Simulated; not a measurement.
Reactions of `C=C(C)[SiH2][SiH3]`.

Program: an electronic-structure code. Geometries: PBE0-D4/def2-TZVP. ΔE: electronic, gas phase. CCSD(T)/CBS is the MP2 limit (def2-TZVPP, def2-QZVPP) plus CCSD(T) − MP2 in def2-TZVPP, frozen cores. This one scheme is used for every species. Functionals use def2-TZVPP. B3LYP here is the variant with VWN-RPA as its local correlation; programs differ in this. For Ga, Se outer-core shells are correlated without core-valence functions, which leaves a few kJ/mol of doubt a bond. Scalar relativity is left out up to krypton. One conformer a species, not always the lowest.

```json
{"reaction": "`C=C(C)[SiH2][SiH3]` + `[SiH3]C[SeH]` → `[SiH3]C[Se][SiH3]` + `C=C(C)[SiH3]`", "B3LYP-D4 (eV)": "-0.56", "ωB97M-V (eV)": "-0.60", "CCSD(T)/CBS(def2) (eV)": "-0.59"}
{"reaction": "`C=C(C)[SiH2][SiH3]` + HCl → `[SiH3][SiH2]Cl` + propene", "B3LYP-D4 (eV)": "-0.96", "ωB97M-V (eV)": "-0.98", "CCSD(T)/CBS(def2) (eV)": "-0.96"}
{"reaction": "`C=C(C)[SiH2][SiH3]` + `[NH2][Ga]([SH])[Cl]` → `C[NH][Ga]([SH])[Cl]` + `C=C[SiH2][SiH3]`", "B3LYP-D4 (eV)": "0.51", "ωB97M-V (eV)": "0.55", "CCSD(T)/CBS(def2) (eV)": "0.54"}
{"reaction": "`C=C(C)[SiH2][SiH3]` + H₂ → disilane + propene", "B3LYP-D4 (eV)": "-0.24", "ωB97M-V (eV)": "-0.25", "CCSD(T)/CBS(def2) (eV)": "-0.23"}
{"reaction": "`C=C(C)[SiH2][SiH3]` + `C=C[SiH](C)O` → `C=C[SiH](C)O[SiH3]` + `C=C(C)[SiH3]`", "B3LYP-D4 (eV)": "-1.11", "ωB97M-V (eV)": "-1.12", "CCSD(T)/CBS(def2) (eV)": "-1.10"}
{"reaction": "`C=C(C)[SiH2][SiH3]` + `OC[SiH2]Cl` → `[SiH3]OC[SiH2]Cl` + `C=C(C)[SiH3]`", "B3LYP-D4 (eV)": "-0.87", "ωB97M-V (eV)": "-0.90", "CCSD(T)/CBS(def2) (eV)": "-0.87"}
```

Largest T1 diagnostic: 0.013, for `[SiH3][SiH3]`.

Wall times of runs on species here (2 to 16 atoms): CCSD(T)/def2-QZVPP single point (2 runs), 0.15 to 0.95 s each on 2 threads; PBE0-D4/def2-TZVP vibrational analysis (14 runs), 0.15 s to 7.6 min each on 2 to 4 threads, plus one NVIDIA H100 GPU for one of the runs. They ran on various Arm Neoverse and Intel Xeon processors (where recorded). Some hosts and some GPUs were shared, and the program was a development build.
